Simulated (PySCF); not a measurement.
Isomers of C5H9F3Ge, from PySCF 2.14.0, PBE0-D3(BJ)/def2-SVP geometry optimisation, gas phase. One conformer each, no zero-point energy, no frequencies.

Question: Which isomer lies lowest at this level?
A. `[F:1][C:2]([F:3])([F:4])[C@@H:5]1[CH2:6][CH2:7][CH2:8][GeH2:9]1` with C2–C5–C6–C7 -88°, C5–C6–C7–C8 -50°, C6–C7–C8–Ge9 38°, C7–C8–Ge9–C5 -16°: A = 1842, B = 915.9, C = 734.9 MHz, dipole 2.47 D
B. `[CH3:1][C:2]1([C:3]([F:4])([F:5])[F:6])[CH2:7][GeH2:8][CH2:9]1` with C1–C2–C7–Ge8 137°, C2–C7–Ge8–C9 -11°, C7–Ge8–C9–C2 11°, C1–C2–C9–Ge8 -137°: A = 2078, B = 790.4, C = 728.6 MHz, dipole 2.03 D
C. `[F:1][C:2]([F:3])([F:4])[CH2:5][CH:6]1[CH2:7][GeH2:8][CH2:9]1` with C2–C5–C6–C7 68°, C5–C6–C7–Ge8 149°, C6–C7–Ge8–C9 -18°, C7–Ge8–C9–C6 18°, C5–C6–C9–Ge8 -150°: A = 3268, B = 452.3, C = 435.6 MHz, dipole 2.06 D
D. `[F:1][C:2]([F:3])([F:4])[GeH2:5][CH:6]1[CH2:7][CH2:8][CH2:9]1` with C2–Ge5–C6–C7 -166°, Ge5–C6–C7–C8 99°, C6–C7–C8–C9 17°, C7–C8–C9–C6 -17°, Ge5–C6–C9–C8 -99°: A = 2256, B = 736.6, C = 657.8 MHz, dipole 2.57 D
E. `[CH2:1]=[C:2]([CH2:3][GeH3:4])[CH2:5][C:6]([F:7])([F:8])[F:9]` with C1–C2–C3–Ge4 99°, C1–C2–C5–C6 98°: A = 2184, B = 484.8, C = 442.9 MHz, dipole 1.65 D

Answer: A. That is `FC(F)(F)[C@@H]1CC[CH2][GeH2]1`, 16.0 kcal/mol below the next.

```tsv
SMILES	mapped SMILES	E (Eh)	relative (kcal/mol)	relative (kJ/mol)	dipole (D)
FC(F)(F)[C@@H]1CC[CH2][GeH2]1	[F:1][C:2]([F:3])([F:4])[C@@H:5]1[CH2:6][CH2:7][CH2:8][GeH2:9]1	-2571.11408	0.0	0.0	2.47
CC1(C(F)(F)F)[CH2][GeH2][CH2]1	[CH3:1][C:2]1([C:3]([F:4])([F:5])[F:6])[CH2:7][GeH2:8][CH2:9]1	-2571.08857	16.0	67.0	2.03
FC(F)(F)CC1[CH2][GeH2][CH2]1	[F:1][C:2]([F:3])([F:4])[CH2:5][CH:6]1[CH2:7][GeH2:8][CH2:9]1	-2571.08524	18.1	75.7	2.06
C=C([CH2][GeH3])CC(F)(F)F	[CH2:1]=[C:2]([CH2:3][GeH3:4])[CH2:5][C:6]([F:7])([F:8])[F:9]	-2571.07631	23.7	99.2	1.65
F[C](F)(F)[GeH2][CH]1CCC1	[F:1][C:2]([F:3])([F:4])[GeH2:5][CH:6]1[CH2:7][CH2:8][CH2:9]1	-2571.05927	34.4	143.9	2.57
```

As drawn, the highest has a four-membered ring, which the lowest lacks.

Timing: 5 timed runs behind this (PBE0-D3(BJ)/def2-SVP geometry optimisation; inputs of 18 atoms) took 2.7 to 7.4 min of wall time each (median 4 min), on one thread of various Arm Neoverse processors. The hosts were shared with other jobs, which can slow a run.
